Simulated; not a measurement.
Born–Oppenheimer molecular dynamics of CH$_{8}$AlFOSi$_{2}$ (14 atoms, charge 0, multiplicity 1). It starts from a relaxed structure.

Theory: RHF/STO-3G.

| Property | Result |
| --- | --- |
| ensemble | NVT, Nosé–Hoover chain |
| time step | 0.5 fs |
| steps asked | 400 |
| set temperature | 200 K |
| thermostat | time constant 100 fs, chain length 3 |
| seed | 366891 |

Frames 1 fs apart, positions in Å.

Velocities at 80 fs (Å/ps):

```
O -0.53 0.85 1.04
Si 1.10 -0.24 1.41
C -0.89 -2.29 3.19
Si 0.41 0.82 -2.56
F -0.70 -1.17 0.68
Al -1.46 -0.73 0.52
H 9.89 -16.69 -14.01
H 5.79 2.14 6.21
H 11.33 -0.67 -27.34
H -1.05 5.60 -23.43
H -1.38 12.98 -8.99
H 7.24 5.42 7.28
H -8.11 6.77 11.67
H 5.62 23.54 -0.68
```

```xyz
14
Properties=species:S:1:pos:R:3 time_fs=80 energy_less_start_eV=0.156 T=134
O -0.105 0.966 1.147
Si -1.407 0.730 0.058
C -0.930 -0.865 -0.813
Si 0.958 -1.065 -0.791
F 1.410 -0.682 -2.330
Al 1.655 0.362 0.913
H -0.331 1.547 1.885
H -2.486 0.788 0.971
H -1.517 1.827 -0.826
H -1.339 -0.946 -1.824
H -1.339 -1.732 -0.265
H 1.135 -2.496 -0.653
H 1.957 -0.216 2.225
H 2.341 1.580 0.489
14
Properties=species:S:1:pos:R:3 time_fs=81 energy_less_start_eV=0.178 T=121
O -0.105 0.967 1.148
Si -1.406 0.729 0.060
C -0.931 -0.868 -0.810
Si 0.959 -1.064 -0.793
F 1.409 -0.683 -2.329
Al 1.653 0.361 0.914
H -0.321 1.533 1.875
H -2.483 0.789 0.977
H -1.505 1.828 -0.854
H -1.339 -0.938 -1.844
H -1.340 -1.715 -0.275
H 1.143 -2.488 -0.647
H 1.950 -0.211 2.238
H 2.348 1.605 0.488
14
Properties=species:S:1:pos:R:3 time_fs=82 energy_less_start_eV=0.213 T=100
O -0.105 0.967 1.147
Si -1.405 0.729 0.061
C -0.933 -0.870 -0.807
Si 0.959 -1.063 -0.796
F 1.408 -0.684 -2.328
Al 1.651 0.360 0.914
H -0.313 1.529 1.879
H -2.484 0.788 0.982
H -1.491 1.829 -0.878
H -1.335 -0.926 -1.851
H -1.343 -1.697 -0.285
H 1.151 -2.478 -0.643
H 1.943 -0.206 2.252
H 2.354 1.628 0.488
14
Properties=species:S:1:pos:R:3 time_fs=83 energy_less_start_eV=0.212 T=101
O -0.105 0.966 1.146
Si -1.404 0.728 0.062
C -0.935 -0.872 -0.805
Si 0.960 -1.062 -0.798
F 1.408 -0.686 -2.327
Al 1.649 0.360 0.914
H -0.308 1.537 1.897
H -2.489 0.785 0.985
H -1.475 1.827 -0.895
H -1.327 -0.912 -1.844
H -1.350 -1.686 -0.289
H 1.159 -2.466 -0.641
H 1.938 -0.202 2.265
H 2.359 1.645 0.490
14
Properties=species:S:1:pos:R:3 time_fs=84 energy_less_start_eV=0.205 T=106
O -0.104 0.966 1.144
Si -1.403 0.727 0.062
C -0.936 -0.873 -0.805
Si 0.961 -1.062 -0.800
F 1.407 -0.687 -2.327
Al 1.647 0.360 0.914
H -0.303 1.548 1.919
H -2.497 0.780 0.984
H -1.458 1.820 -0.904
H -1.315 -0.894 -1.824
H -1.365 -1.686 -0.287
H 1.168 -2.457 -0.641
H 1.932 -0.198 2.275
H 2.360 1.653 0.494
14
Properties=species:S:1:pos:R:3 time_fs=85 energy_less_start_eV=0.207 T=106
O -0.103 0.965 1.142
Si -1.401 0.726 0.062
C -0.938 -0.872 -0.804
Si 0.961 -1.060 -0.802
F 1.406 -0.689 -2.326
Al 1.646 0.360 0.915
H -0.296 1.554 1.933
H -2.505 0.774 0.979
H -1.440 1.808 -0.905
H -1.304 -0.876 -1.801
H -1.385 -1.695 -0.280
H 1.178 -2.450 -0.642
H 1.927 -0.193 2.281
H 2.356 1.651 0.502
14
Properties=species:S:1:pos:R:3 time_fs=86 energy_less_start_eV=0.196 T=114
O -0.101 0.966 1.142
Si -1.400 0.725 0.062
C -0.939 -0.871 -0.803
Si 0.962 -1.059 -0.804
F 1.406 -0.690 -2.325
Al 1.644 0.361 0.915
H -0.286 1.550 1.933
H -2.514 0.768 0.969
H -1.422 1.794 -0.897
H -1.298 -0.857 -1.785
H -1.407 -1.707 -0.273
H 1.188 -2.448 -0.646
H 1.923 -0.188 2.281
H 2.348 1.638 0.513
14
Properties=species:S:1:pos:R:3 time_fs=87 energy_less_start_eV=0.163 T=135
O -0.100 0.967 1.142
Si -1.399 0.724 0.062
C -0.939 -0.870 -0.800
Si 0.962 -1.057 -0.805
F 1.405 -0.692 -2.325
Al 1.642 0.362 0.915
H -0.274 1.537 1.919
H -2.523 0.761 0.954
H -1.404 1.780 -0.884
H -1.299 -0.838 -1.784
H -1.426 -1.716 -0.270
H 1.199 -2.451 -0.651
H 1.918 -0.183 2.277
H 2.338 1.619 0.525
14
Properties=species:S:1:pos:R:3 time_fs=88 energy_less_start_eV=0.155 T=141
O -0.098 0.969 1.142
Si -1.398 0.723 0.062
C -0.940 -0.869 -0.794
Si 0.962 -1.056 -0.806
F 1.405 -0.693 -2.325
Al 1.641 0.363 0.915
H -0.262 1.522 1.902
H -2.531 0.754 0.935
H -1.388 1.771 -0.869
H -1.307 -0.820 -1.796
H -1.440 -1.716 -0.274
H 1.209 -2.457 -0.657
H 1.914 -0.179 2.269
H 2.329 1.598 0.537
14
Properties=species:S:1:pos:R:3 time_fs=89 energy_less_start_eV=0.183 T=125
O -0.097 0.970 1.141
Si -1.397 0.721 0.062
C -0.941 -0.869 -0.788
Si 0.963 -1.054 -0.806
F 1.405 -0.694 -2.325
Al 1.639 0.364 0.915
H -0.253 1.514 1.893
H -2.540 0.747 0.912
H -1.373 1.768 -0.856
H -1.318 -0.804 -1.814
H -1.446 -1.708 -0.286
H 1.219 -2.463 -0.664
H 1.910 -0.176 2.260
H 2.322 1.579 0.548
14
Properties=species:S:1:pos:R:3 time_fs=90 energy_less_start_eV=0.192 T=120
O -0.094 0.970 1.140
Si -1.396 0.719 0.062
C -0.942 -0.868 -0.782
Si 0.963 -1.052 -0.806
F 1.404 -0.696 -2.326
Al 1.636 0.364 0.916
H -0.249 1.519 1.900
H -2.549 0.741 0.887
H -1.359 1.776 -0.846
H -1.329 -0.791 -1.826
H -1.448 -1.695 -0.304
H 1.227 -2.468 -0.673
H 1.908 -0.176 2.251
H 2.321 1.569 0.555
14
Properties=species:S:1:pos:R:3 time_fs=91 energy_less_start_eV=0.187 T=124
O -0.092 0.970 1.137
Si -1.394 0.716 0.062
C -0.943 -0.868 -0.776
Si 0.963 -1.051 -0.805
F 1.404 -0.697 -2.327
Al 1.634 0.365 0.916
H -0.249 1.533 1.918
H -2.560 0.736 0.862
H -1.347 1.792 -0.840
H -1.336 -0.782 -1.826
H -1.449 -1.682 -0.322
H 1.234 -2.470 -0.683
H 1.907 -0.180 2.244
H 2.328 1.569 0.558
```

Of the whole run (200 fs, mean temperature of the second half 144 K): The conserved energy stayed within 0.36 meV per atom of its start (net change 0.17 meV per atom), so the integration is sound. The mean temperature of the second half is 28 % below the set value. A run of 0.2 ps of so small a system gives no equilibrium averages. Limits of this set-up: minimal basis.

Run time: 7.3 min on 1 thread of Intel(R) Xeon(R) 6975P-C (Granite Rapids) (shared host), peak memory 0.13 GiB.
